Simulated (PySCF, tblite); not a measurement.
Isomers of C6H9FN (doublet state). Calculated harmonic vibrations of the isolated species, GFN2-xTB (tblite), most abundant isotopes, no scaling. Against measured fundamentals such values can be off by several per cent, at times by over 20. One conformer each. Open shells enter through the occupations alone, without spin polarisation, and single modes of such species can be off by tens of per cent.

Electronic energies: B3LYP/pcH-1 single points on the GFN2-xTB geometries (PySCF, gas phase).

```csv
SMILES,"electronic energy, lowest = 0 (kcal/mol)"
[CH2]C[C@@H]1C=NC[C@@H]1F,23.1
[H]/N=C1\[C](F)CC[C@H]1C,0.0
C[C@@H]1CC=C(F)[C@@H]1[NH],25.5
N[CH][C@@H]1[C@@H](F)C12CC2,51.5
C[C@]1(N)[C](F)C12CC2,61.3
C=C1[CH][C@@H](N)[C@@]1(C)F,24.1
```

**Question.** How do GFN2-xTB zero-point energies change the relative energies?

**Answer.** 
| SMILES | ZPE (kcal/mol) | of it from modes above 1550 cm⁻¹ | electronic (kcal/mol) | with ZPE, lowest = 0 (kcal/mol) | lowest mode (cm⁻¹) | rings |
| --- | --- | --- | --- | --- | --- | --- |
| [H]/N=C1\[C](F)CC[C@H]1C | 86.6 | 39.0 | 0.0 | 0.0 | 79 | 1 |
| [CH2]C[C@@H]1C=NC[C@@H]1F | 84.8 | 41.1 | 23.1 | 21.2 | 46 | 1 |
| C=C1[CH][C@@H](N)[C@@]1(C)F | 84.5 | 42.6 | 24.1 | 22.0 | 87 | 1 |
| C[C@@H]1CC=C(F)[C@@H]1[NH] | 85.3 | 41.3 | 25.5 | 24.2 | 64 | 1 |
| N[CH][C@@H]1[C@@H](F)C12CC2 | 85.1 | 42.8 | 51.5 | 50.0 | 69 | 2 |
| C[C@]1(N)[C](F)C12CC2 | 85.4 | 42.7 | 61.3 | 60.1 | 142 | 2 |

The zero-point energies span 2.1 kcal/mol, from `C=C1[CH][C@@H](N)[C@@]1(C)F` to `[H]/N=C1\[C](F)CC[C@H]1C`. The order is unchanged.

**Question.** And how do the electronic energies of GFN2-xTB itself compare?

**Answer.** `[H]/N=C1\[C](F)CC[C@H]1C` 0.0; `[CH2]C[C@@H]1C=NC[C@@H]1F` 21.9; `C=C1[CH][C@@H](N)[C@@]1(C)F` 29.8; `C[C@@H]1CC=C(F)[C@@H]1[NH]` 27.2; `N[CH][C@@H]1[C@@H](F)C12CC2` 41.4; `C[C@]1(N)[C](F)C12CC2` 50.5 kcal/mol, lowest = 0. Against the energies above, taken from the same isomer `[H]/N=C1\[C](F)CC[C@H]1C`, the largest difference is 10.8 kcal/mol.

**Question.** What do entropy and thermal enthalpy add at 298.15 K and 1 bar (rigid rotor, harmonic oscillator, one conformer each)?

**Answer.** 
```
                     SMILES  point group  symmetry number  S (cal/(mol K))  H − H(0) (kcal/mol)  ZPE + H − H(0) − TS (kcal/mol)
   [H]/N=C1\[C](F)CC[C@H]1C           C1                1             89.1                 5.69                            65.8
  [CH2]C[C@@H]1C=NC[C@@H]1F           C1                1             92.5                 5.93                            63.1
C=C1[CH][C@@H](N)[C@@]1(C)F           C1                1             91.1                 6.16                            63.5
 C[C@@H]1CC=C(F)[C@@H]1[NH]           C1                1             89.3                 5.77                            64.4
N[CH][C@@H]1[C@@H](F)C12CC2           C1                1             91.9                 6.06                            63.7
      C[C@]1(N)[C](F)C12CC2           C1                1             90.9                 6.10                            64.4
```

S holds R ln(2S + 1) for the spin.

Wall time of the runs with 17 atoms in the input: PySCF (6 runs), 39 s to 3.1 min each. They ran on one thread of various AMD EPYC, Arm Neoverse and Intel Xeon processors. The hosts were shared with other jobs, which can slow a run.
